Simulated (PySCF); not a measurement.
C2H6ClFSi, SMILES C([C@@H](F)Cl)[SiH3]. Atoms are numbered in the order given.

```xyz
11

F     -1.1127    -1.3795     0.3633
C     -0.9768    -0.2678    -0.4227
Cl    -1.1136     1.2120     0.6238
C      0.3534    -0.2923    -1.1470
Si     1.9093    -0.2329    -0.0322
H     -1.8504    -0.2196    -1.1062
H      0.3988     0.5573    -1.8591
H      0.3877    -1.2235    -1.7532
H      1.7645    -1.1547     1.1429
H      3.0706    -0.6908    -0.8730
H      2.1842     1.1637     0.4425
```

Geometry optimised at PBE-D3(BJ)/def2-SVP. The structure was generated by enumeration; whether it is a known compound was not checked. The values are those of a single conformer.

All values below come from PBE0/def2-TZVP run with PySCF.

ESP charges are fitted to the potential on shells at 1.4 to 2.0 van der Waals radii. Atomic charges (e):

| atom | Mulliken | IAO | meta-Löwdin | ESP fit | Löwdin |
|---|---|---|---|---|---|
| F1 | -0.18 | -0.30 | -0.29 | -0.11 | 0.13 |
| C2 | 0.16 | 0.21 | 0.25 | -0.05 | -0.60 |
| Cl3 | -0.14 | -0.11 | -0.13 | -0.10 | 0.29 |
| C4 | -0.35 | -0.56 | -0.45 | -0.28 | -0.42 |
| Si5 | 0.13 | 0.60 | 0.46 | 0.25 | 0.24 |
| H6 | 0.13 | 0.16 | 0.13 | 0.17 | 0.13 |
| H7 | 0.14 | 0.17 | 0.14 | 0.13 | 0.16 |
| H8 | 0.14 | 0.17 | 0.14 | 0.15 | 0.16 |
| H9 | 0.00 | -0.11 | -0.08 | -0.04 | -0.03 |
| H10 | -0.02 | -0.12 | -0.09 | -0.08 | -0.03 |
| H11 | -0.01 | -0.11 | -0.08 | -0.05 | -0.03 |

Computed Mayer and Wiberg (Löwdin basis) orders of the bonds:
| bond | Mayer | Wiberg |
|---|---|---|
| F1–C2 | 1.06 | 1.70 |
| C2–Cl3 | 1.06 | 1.57 |
| C2–C4 | 1.02 | 1.31 |
| C4–Si5 | 0.96 | 1.13 |
| C2–H6 | 0.96 | 0.87 |
| C4–H7 | 0.93 | 0.83 |
| C4–H8 | 0.92 | 0.83 |
| Si5–H9 | 0.96 | 0.96 |
| Si5–H10 | 0.95 | 0.95 |
| Si5–H11 | 0.96 | 0.96 |
